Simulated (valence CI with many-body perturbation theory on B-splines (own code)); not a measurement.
# E1 line list for Pa8+

Level of theory: configuration interaction combined with many-body perturbation theory (CI+MBPT): five valence electrons over a frozen Dirac-Fock core [Xe] 4f14 5d10, a basis of 7 s, 7 p, 7 d, 7 f, 4 g, 2 h functions for each j, with the one-electron correlation potential Σ1 (screened to all orders), the two-electron term Σ2, the three-electron term Σ3, Breit, model QED; selected single and double excitations, second order for the rest, scaled by the run's own slope (own B-spline code, finite nucleus).

No measured levels were compared; by estimate levels hold to about 250 cm⁻¹ or 0.2 % of their energy and the worst to 1 %, as in measured heavy ions of charge 2 to 7; those with d or f electrons hold less well. Among the levels kept, up to 1800 cm⁻¹ of a level comes from second order outside the variational space, and about a tenth of that is noise between levels of different J, which matters for small intervals.

Lines 351 to 400 of 521 in falling wavelength, among levels below 430170 cm⁻¹, chosen from the strongest by gf and those to the six lowest levels. Wavelengths and rates use the calculated energies, so an error of 400 cm⁻¹ moves a line at 379.0 Å by 0.15 % and its rate by three times that or more. Electric multipoles are in the length gauge, E1 and E2 with the static RPA response of the core. Weak lines are less certain than strong ones. Lines between different terms over intervals too small for the method are left out, as are lines whose strength nearly cancels. Where a level lies close to another of its J and parity, the split of strength between their lines is uncertain.

Levels are named by their leading jj configuration (3d3/2^4 stands for four electrons in 3d with j = 3/2), which in mixed levels can hold well under half, so a name can repeat and another be missing. Letters in brackets count levels of one name in rising energy.

| λ vac (Å) | Upper | Lower | A (s⁻¹) | log gf | Branch % |
| --- | --- | --- | --- | --- | --- |
| 379.0 | (6s^2 6p1/2 6p3/2 6d5/2) J=3/2 [c] | (6s^2 6p1/2 6p3/2^2) J=5/2 | 7.49e+09 | -0.19 | 28.0 |
| 377.0 | (6s^2 6p1/2 6p3/2 6d5/2) J=5/2 [b] | (6s^2 6p1/2 6p3/2^2) J=3/2 | 1.89e+10 | 0.38 | 52.6 |
| 373.3 | (5f5/2 6s 6p1/2^2 6p3/2) J=3/2 [b] | (6s^2 6p1/2 6p3/2^2) J=5/2 | 9.22e+09 | -0.11 | 76.2 |
| 372.7 | (6s^2 6p1/2 6p3/2 6d5/2) J=3/2 [c] | (6s^2 6p1/2 6p3/2^2) J=3/2 | 8.98e+09 | -0.13 | 33.6 |
| 368.9 | (6s 6p1/2 6p3/2^3) J=5/2 | (6s^2 6p1/2 6p3/2^2) J=5/2 | 6.07e+09 | -0.13 | 26.0 |
| 368.6 | (6s 6p1/2 6p3/2^3) J=3/2 | (5f5/2 6s^2 6p1/2^2) J=5/2 | 1.41e+10 | 0.06 | 39.7 |
| 367.2 | (5f5/2 6s 6p1/2^2 6p3/2) J=3/2 [b] | (6s^2 6p1/2 6p3/2^2) J=3/2 | 3.97e+08 | -1.49 | 3.3 |
| 362.9 | (6s 6p1/2 6p3/2^3) J=5/2 | (6s^2 6p1/2 6p3/2^2) J=3/2 | 1.19e+09 | -0.85 | 5.1 |
| 362.5 | (5f7/2 6s 6p1/2^2 6p3/2) J=5/2 [b] | (6s^2 6p1/2 6p3/2^2) J=5/2 | 3.93e+08 | -1.33 | 2.8 |
| 356.7 | (5f7/2 6s 6p1/2^2 6p3/2) J=5/2 [b] | (6s^2 6p1/2 6p3/2^2) J=3/2 | 3.60e+08 | -1.38 | 2.6 |
| 354.8 | (6s 6p1/2 6p3/2^3) J=3/2 | (6s^2 6p1/2 6p3/2^2) J=5/2 | 6.00e+09 | -0.34 | 16.9 |
| 350.1 | (6s 6p1/2 6p3/2^3) J=1/2 | (6s^2 6p1/2 6p3/2^2) J=3/2 | 1.06e+10 | -0.41 | 20.6 |
| 349.3 | (6s 6p1/2 6p3/2^3) J=3/2 | (6s^2 6p1/2 6p3/2^2) J=3/2 | 2.02e+09 | -0.83 | 5.7 |
| 343.3 | (5f5/2 6s^2 6p1/2 6d3/2) J=7/2 [a] | (5f5/2 6s^2 6p1/2^2) J=5/2 | 1.51e+09 | -0.67 | 42.0 |
| 342.5 | (5f5/2 6s 6p1/2 6p3/2^2) J=5/2 [a] | (5f5/2 6s^2 6p1/2^2) J=5/2 | 1.83e+09 | -0.71 | 58.2 |
| 340.9 | (5f5/2 6s^2 6p1/2 6d3/2) J=5/2 [a] | (5f5/2 6s^2 6p1/2^2) J=5/2 | 2.56e+09 | -0.57 | 51.6 |
| 340.2 | (5f5/2 6s 6p1/2 6p3/2^2) J=3/2 [a] | (5f5/2 6s^2 6p1/2^2) J=5/2 | 3.94e+08 | -1.56 | 28.9 |
| 339.8 | (5f7/2 6s^2 6p1/2 6d3/2) J=7/2 [a] | (5f7/2 6s^2 6p1/2^2) J=7/2 | 6.35e+08 | -1.06 | 22.9 |
| 338.9 | (5f5/2 6s^2 6p1/2 6d3/2) J=1/2 [a] | (6s^2 6p1/2 6p3/2^2) J=1/2 | 9.17e+08 | -1.50 | 10.5 |
| 337.1 | (5f7/2 6s^2 6p1/2 6d3/2) J=5/2 [a] | (5f7/2 6s^2 6p1/2^2) J=7/2 | 7.28e+08 | -1.13 | 13.9 |
| 335.1 | (5f7/2 6s 6p1/2 6p3/2^2) J=9/2 | (5f7/2 6s^2 6p1/2^2) J=7/2 | 4.01e+08 | -1.17 | 13.8 |
| 334.7 | (5f5/2 6s 6p1/2 6p3/2^2) J=7/2 [b] | (5f7/2 6s^2 6p1/2^2) J=7/2 | 9.54e+08 | -0.89 | 18.9 |
| 334.7 | (6s^2 6p1/2 6p3/2 6d3/2) J=5/2 [a] | (6s^2 6p1/2^2 6p3/2) J=3/2 | 4.09e+08 | -1.39 | 24.0 |
| 334.3 | (5f5/2 6s 6p1/2 6p3/2^2) J=3/2 [b] | (6s^2 6p1/2 6p3/2^2) J=1/2 | 1.18e+09 | -1.10 | 8.3 |
| 333.3 | (5f7/2 6s^2 6p1/2 6d3/2) J=3/2 | (6s^2 6p1/2 6p3/2^2) J=1/2 | 5.55e+08 | -1.43 | 2.9 |
| 333.0 | (6s^2 6p1/2 6p3/2 6d3/2) J=3/2 [a] | (6s^2 6p1/2^2 6p3/2) J=3/2 | 2.78e+09 | -0.73 | 56.4 |
| 332.1 | (6s^2 6p1/2 6p3/2 7s) J=1/2 | (6s^2 6p1/2 6p3/2^2) J=1/2 | 1.07e+10 | -0.45 | 28.9 |
| 330.5 | (5f5/2 6s 6p1/2 6p3/2^2) J=5/2 [a] | (6s^2 6p1/2 6p3/2^2) J=5/2 | 4.63e+08 | -1.34 | 14.7 |
| 330.4 | (5f5/2 6s^2 6p1/2 6d3/2) J=1/2 [b] | (6s^2 6p1/2 6p3/2^2) J=1/2 | 2.35e+09 | -1.11 | 36.5 |
| 330.4 | (6s^2 6p1/2 6p3/2 7s) J=3/2 [a] | (5f5/2 6s^2 6p1/2^2) J=5/2 | 1.12e+09 | -1.13 | 7.1 |
| 329.5 | (5f5/2 6s 6p1/2 6p3/2^2) J=9/2 [b] | (5f7/2 6s^2 6p1/2^2) J=7/2 | 4.20e+08 | -1.17 | 20.2 |
| 326.8 | (5f5/2 6s^2 6p1/2 6d5/2) J=9/2 | (5f7/2 6s^2 6p1/2^2) J=7/2 | 3.33e+09 | -0.27 | 33.4 |
| 326.8 | (5f5/2^2 6s 6p1/2^2) J=7/2 | (5f7/2 6s^2 6p1/2^2) J=7/2 | 3.22e+08 | -1.38 | 1.4 |
| 326.7 | (6s^2 6p1/2 6p3/2 7s) J=5/2 | (5f7/2 6s^2 6p1/2^2) J=7/2 | 1.31e+09 | -0.90 | 5.5 |
| 326.2 | (5f5/2 6s^2 6p1/2 6d3/2) J=3/2 [b] | (6s^2 6p1/2 6p3/2^2) J=1/2 | 3.84e+09 | -0.61 | 7.2 |
| 324.4 | (6s^2 6p1/2 6p3/2 7s) J=3/2 [b] | (6s^2 6p1/2 6p3/2^2) J=1/2 | 1.49e+09 | -1.03 | 4.5 |
| 324.4 | (5f5/2 6s^2 6p1/2 6d3/2) J=5/2 [a] | (6s^2 6p1/2 6p3/2^2) J=3/2 | 7.87e+08 | -1.13 | 15.9 |
| 323.8 | (5f7/2 6s 6p1/2 6p3/2^2) J=7/2 [a] | (5f5/2 6s^2 6p1/2^2) J=5/2 | 3.50e+08 | -1.36 | 3.5 |
| 323.6 | (5f5/2 6s^2 6p1/2 6d3/2) J=3/2 [a] | (6s^2 6p1/2 6p3/2^2) J=5/2 | 2.77e+09 | -0.76 | 35.9 |
| 323.0 | (5f5/2 6s^2 6p1/2 6d3/2) J=7/2 [b] | (5f7/2 6s^2 6p1/2^2) J=7/2 | 6.60e+08 | -1.08 | 1.7 |
| 322.2 | (5f7/2 6s 6p1/2 6p3/2^2) J=3/2 [b] | (6s^2 6p1/2 6p3/2^2) J=1/2 | 1.45e+09 | -1.05 | 10.5 |
| 321.4 | (6s^2 6p3/2^2 6d3/2) J=3/2 [a] | (6s^2 6p1/2 6p3/2^2) J=1/2 | 7.41e+09 | -0.34 | 20.6 |
| 320.9 | (5f5/2^2 6s 6p1/2^2) J=7/2 | (5f5/2 6s^2 6p1/2^2) J=5/2 | 4.90e+09 | -0.22 | 20.8 |
| 320.9 | (6s^2 6p1/2 6p3/2 7s) J=5/2 | (5f5/2 6s^2 6p1/2^2) J=5/2 | 7.92e+09 | -0.13 | 33.5 |
| 319.9 | (5f7/2 6s 6p1/2 6p3/2^2) J=5/2 [a] | (5f5/2 6s^2 6p1/2^2) J=5/2 | 2.76e+09 | -0.59 | 9.0 |
| 319.7 | (5f7/2 6s^2 6p1/2 6d3/2) J=5/2 [a] | (6s^2 6p1/2 6p3/2^2) J=5/2 | 1.61e+09 | -0.83 | 30.6 |
| 319.6 | (5f7/2 6s 6p1/2 6p3/2^2) J=3/2 [a] | (5f5/2 6s^2 6p1/2^2) J=5/2 | 9.68e+09 | -0.23 | 79.8 |
| 319.3 | (6s^2 6p1/2 6p3/2 7s) J=3/2 [a] | (6s^2 6p1/2 6p3/2^2) J=5/2 | 2.04e+09 | -0.91 | 12.9 |
| 319.1 | (5f5/2 6s^2 6p1/2 6d3/2) J=3/2 [a] | (6s^2 6p1/2 6p3/2^2) J=3/2 | 2.53e+09 | -0.81 | 32.8 |
| 317.9 | (5f5/2 6s^2 6p1/2 6d3/2) J=3/2 [b] | (5f5/2 6s^2 6p1/2^2) J=5/2 | 3.60e+09 | -0.66 | 6.8 |

Time and hardware: the run behind this needed 20 min on one thread of Intel Xeon 6975P-C (Granite Rapids). The host was shared, so the time is rough.
